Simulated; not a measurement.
Consider the formal exchange of groups at a B–Br bond: `SB(Cl)Br` + `COc1cccc(C(=O)O)c1` → `COB(S)Cl` + `O=C(O)c1cccc(Br)c1`.

Calculated with an electronic-structure code (gas phase, PBE0-D4/def2-TZVP geometries, no zero-point term in ΔE). CCSD(T)/CBS is the MP2 limit (def2-TZVPP, def2-QZVPP) plus CCSD(T) − MP2 in def2-TZVPP, frozen cores. This one scheme is used for every species. Functionals use def2-TZVPP. B3LYP here is the variant with VWN-RPA as its local correlation; programs differ in this. For Br outer-core shells are correlated without core-valence functions, which leaves a few kJ/mol of doubt a bond. Scalar relativity is left out up to krypton. One conformer a species, not always the lowest.

`SB(Cl)Br`:

Cartesian coordinates in Å:
```
S -0.243 -1.092 0.900
B 0.338 0.079 -0.315
Cl 1.793 -0.318 -1.190
Br -0.566 1.723 -0.679
H -1.322 -0.392 1.285
```

`COc1cccc(C(=O)O)c1`:

Cartesian coordinates in Å:
```
C 2.272 -1.062 1.600
O 1.998 0.287 1.309
C 0.908 0.561 0.560
C 0.671 1.910 0.295
C -0.420 2.288 -0.463
C -1.292 1.335 -0.968
C -1.055 -0.005 -0.703
C -2.003 -0.998 -1.255
O -2.971 -0.732 -1.919
O -1.682 -2.269 -0.943
C 0.042 -0.402 0.060
H 2.446 -1.642 0.687
H 1.457 -1.523 2.168
H 3.177 -1.065 2.204
H 1.361 2.643 0.696
H -0.593 3.339 -0.661
H -2.153 1.609 -1.563
H -2.362 -2.822 -1.351
H 0.199 -1.454 0.248
```

`COB(S)Cl`:

```xyz
9

C    -1.077   -0.737    0.543
O    -0.302    0.387    0.158
B     0.889    0.289   -0.451
S     1.820    1.765   -0.911
Cl    1.618   -1.276   -0.841
H    -0.534   -1.355    1.261
H    -1.986   -0.355    1.004
H    -1.335   -1.346   -0.326
H     0.908    2.629   -0.435
```

`O=C(O)c1cccc(Br)c1`:

```xyz
15

O    -1.510   -2.089   -1.459
C    -1.242   -1.666   -0.366
O    -1.717   -2.225    0.760
C    -0.370   -0.496   -0.106
C    -0.093   -0.049    1.182
C     0.729    1.051    1.361
C     1.276    1.706    0.269
C     0.991    1.248   -1.009
Br    1.734    2.137   -2.497
C     0.173    0.154   -1.210
H    -2.267   -2.969    0.480
H    -0.521   -0.563    2.032
H     0.951    1.406    2.361
H     1.920    2.566    0.405
H    -0.055   -0.211   -2.203
```

CCSD(T)/CBS gives -13.0 kcal/mol.

(1) Another level gave -10.4 kcal/mol. Which?
A. B3LYP-D4/def2-TZVPP
B. PBE/def2-TZVPP
C. CCSD/def2-TZVPP
D. HF/def2-TZVPP

Largest T1 diagnostic among the species: 0.013.

Answers

(1) B. PBE -10.4, CCSD/def2-TZVPP -14.0, B3LYP-D4 -12.9, HF/def2-TZVPP -15.0 kcal/mol.

In def2-TZVPP, CCSD(T) changes the Hartree–Fock value by +1.4 kcal/mol (the triples alone add +0.4 kcal/mol) and MP2 changes it by +1.1 kcal/mol.

CCSD(T)/CBS has its own doubt, a few kJ/mol and more with outer-core shells, so smaller differences from it don't rank the levels.

Wall times of runs on species here (5 to 19 atoms): PBE0-D4/def2-TZVPP single point (4 runs), 2.2 to 6.5 s each on 2 to 5 threads, plus one NVIDIA H100 GPU for 2 of the runs; MP2/def2-QZVPP single point (3 runs), 6 to 19 s each on 2 to 5 threads, plus one NVIDIA H100 GPU for 2 of the runs; CCSD(T)/def2-TZVPP single point (4 runs), 3.9 to 67 s each on 2 to 5 threads, plus one NVIDIA H100 GPU for 3 of the runs; PBE0-D4/def2-TZVP vibrational analysis (2 runs), 97 s to 5.2 min each on 2 to 5 threads, plus one NVIDIA H100 GPU for one of the runs. The processor was AMD EPYC 7R13 (where recorded). Some hosts and some GPUs were shared with other jobs. The program was a development build.
